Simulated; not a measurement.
Mt, configuration [Rn] 5f13 6d7 7s2 7p1 (a chosen configuration; the ground configuration is not known). All-electron calculation, scalar-relativistic Kohn-Sham, PBE, spin-polarised, spherical densities, finite nucleus; open shells are filled with parallel spins first (spin-orbit coupling, left out, can overturn this in heavy ions); Fermi nuclear charge, rms radius 6.02 fm (estimated from 0.836 A^(1/3) + 0.57 fm). Program: a radial shooting solver on a logarithmic mesh with Libxc functionals.

Normalised radial functions P(r) = r R(r), r in bohr:

r           6p up  6p down    7s up
0.001715   0.0119   0.0120   0.0599
0.002381   0.0195   0.0196   0.0653
0.003305   0.0314   0.0316   0.0672
0.004588   0.0500   0.0503   0.0629
0.00637    0.0775   0.0779   0.0492
0.008842   0.1156   0.1162   0.0228
0.01227    0.1623   0.1633  -0.0162
0.01704    0.2071   0.2082  -0.0610
0.02365    0.2241   0.2254  -0.0928
0.03284    0.1727   0.1737  -0.0824
0.04558    0.0207   0.0208  -0.0099
0.06328   -0.1936  -0.1947   0.0945
0.08784   -0.3029  -0.3046   0.1275
0.1219    -0.1064  -0.1069   0.0015
0.1693     0.2973   0.2990  -0.1668
0.235      0.3669   0.3688  -0.0959
0.3262    -0.1788  -0.1802   0.1850
0.4528    -0.5974  -0.6004   0.1883
0.6286    -0.0744  -0.0734  -0.2027
0.8727     0.8241   0.8290  -0.3574
1.211      1.0654   1.0661   0.0621
1.682      0.6554   0.6512   0.5920
2.334      0.2230   0.2212   0.7306
3.241      0.0402   0.0402   0.5015
4.499      0.0033   0.0034   0.2120
6.245      0.0001   0.0001   0.0527
8.669      0.0000   0.0000   0.0068
12.03      0.0000   0.0000   0.0004

6p up: eigenvalue -57.774 eV, 4 radial nodes at r = 0.0471, 0.133, 0.299, 0.645 bohr, <r> = 1.24 bohr, 90 % of the charge inside 1.77 bohr. 6p down: eigenvalue -56.012 eV, 4 radial nodes at r = 0.0471, 0.133, 0.299, 0.645 bohr, <r> = 1.23 bohr, 90 % of the charge inside 1.76 bohr. 7s up: eigenvalue -11.158 eV, 6 radial nodes at r = 0.0108, 0.0471, 0.122, 0.264, 0.538, 1.17 bohr, <r> = 2.52 bohr, 90 % of the charge inside 3.68 bohr.

Time and hardware: the run behind this took 0.41 s of wall time on one thread (processor not recorded).
